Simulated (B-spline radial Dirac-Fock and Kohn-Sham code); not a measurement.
# Two-hole binding energies of Bk⁶⁶⁺

System: berkelium as Bk⁶⁶⁺, [Ar] 3d10 4s2 4p1.

Model: Dirac-Fock (average of configuration) total-energy differences with a finite nucleus, the Breit interaction including its frequency dependence, and self-energy and vacuum-polarisation corrections. Program: a radial B-spline solver. U is the two-hole binding energy less the two single-hole energies, the effective repulsion of the holes after relaxation. Each two-hole energy is an average over J within one jj subconfiguration.

| holes | E(a) (eV) | E(b) (eV) | E(ab) (eV) | U (eV) |
| --- | --- | --- | --- | --- |
| 1s⁻² | 135907.0 | 135907.0 | 274155.0 | 2341.0 |
| 1s⁻¹ 2p1/2⁻¹ | 135907.0 | 28656.2 | 165356.4 | 793.2 |
| 1s⁻¹ 3p1/2⁻¹ | 135907.0 | 10196.1 | 146401.4 | 298.3 |
| 1s⁻¹ 3d3/2⁻¹ | 135907.0 | 8405.3 | 144552.0 | 239.8 |
| 1s⁻¹ 3d5/2⁻¹ | 135907.0 | 8164.2 | ? | ? |
| 2s⁻¹ 2p1/2⁻¹ | 29533.6 | 28656.2 | 58621.8 | 432.0 |
| 2p1/2⁻² | 28656.2 | 28656.2 | 57877.3 | 564.8 |
| 2s⁻¹ 2p3/2⁻¹ | 29533.6 | 23695.8 | 53613.1 | 383.7 |
| 2p1/2⁻¹ 2p3/2⁻¹ | 28656.2 | 23695.8 | 52805.1 | 453.2 |
| 2p3/2⁻² | 23695.8 | 23695.8 | 47812.1 | 420.6 |
| 2s⁻¹ 3d5/2⁻¹ | 29533.6 | 8164.2 | 37919.3 | 221.5 |
| 2p1/2⁻¹ 3d5/2⁻¹ | 28656.2 | 8164.2 | 37046.8 | 226.4 |
| 2p3/2⁻¹ 3s⁻¹ | 23695.8 | 10583.6 | 34497.1 | 217.7 |
| 3d5/2⁻² | 8164.2 | 8164.2 | 16507.6 | 179.1 |

Question: Give the missing two-hole energy and U.

Answer: E(ab) = 144298.8 eV and U = 227.5 eV.

Values without a named source are computed, but for edge energies of neutral atoms, which are taken from tables.
